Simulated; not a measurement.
Values are calculated unless marked as measured or tabulated.
All-electron atom: Md69+ in [Ar] 3d10 4s2 4p2. Code: a radial shooting solver on a logarithmic mesh with Libxc functionals. Model: Dirac Kohn-Sham, PBE, spin-unpolarised, spherical densities, finite nucleus; open shells fill j = l - 1/2 first; Fermi nuclear charge, rms radius 5.89 fm (estimated from 0.836 A^(1/3) + 0.57 fm).

Radial electron density D(r) = 4 pi r^2 rho(r):

r (bohr)  D(r) (e/bohr)
0.001277          51.36
0.00144           58.56
0.001624          66.47
0.001831          75.06
0.002048          83.67
0.002309          93.43
0.002603          103.6
0.002935          114.0
0.003283          123.7
0.003701          133.8
0.004173          143.3
0.004705          151.6
0.005305          158.5
0.005934          163.1
0.00669           166.0
0.007543          166.4
0.008505          164.5
0.009513          160.8
0.01073           155.5
0.01209           149.8
0.01363           144.8
0.01537           142.1
0.0172            142.6
0.01939           147.1
0.02186           155.6
0.02465           167.0
0.02757           178.4
0.03108           188.6
0.03505           193.7
0.03951           191.9
0.04455           183.0
0.04983           170.7
0.05618           157.4
0.06335           149.0
0.07142           149.1
0.07989           156.3
0.09007           167.1
0.1016            173.5
0.1145            168.4
0.1291            149.7
0.1444            123.4
0.1628            92.99
0.1836            67.41
0.207             49.53
0.2315            38.24
0.261             28.57
0.2943            19.48
0.3318            11.34
0.3741            5.391
0.4185            2.177
0.4718           0.6374
0.532            0.1389
0.5998          0.02180
0.6709         0.002786
0.7564        0.0002078

D(r) has 3 maxima, at r = 0.00725, 0.0362, 0.103 bohr, and minima at 0.0160, 0.0670 bohr, inside which lie 2.16, 10.80 electrons.

The calculation behind this took 0.06 s of wall time on one thread (processor not recorded).
